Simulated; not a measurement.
Input:
A basis named .json is the Basis Set Exchange file of that set.

Input:
```yaml
crystal:
  periodic: [false, false, false]
  atoms:
    - {symbol: Os, position_ang: [-0.00000000, -0.00000000, -0.15871225]}
    - {symbol: O, position_ang: [0.00000000, 0.00000000, 1.50776638]}
basis:
  gaussian:
    orbitals: def2-QZVPPD.json
    fitting: {mean_field: def2-universal-jkfit, correlation: def2-QZVPPD-RIFIT.json}
magnetization: {spin_polarized: true, initial_magnetization: 2}
correlation: {method: mp2, electrons: outside_noble_gas}
```

Q: Predict the final energy.

A: -165.15068 Eh (RI-MP2/def2-QZVPPD). The basis has 154 functions.

The spin state was set by rule; other spins were not relaxed.

The determinant is spin-contaminated: <S^2> is 2.61 against 2.00 for a pure state.
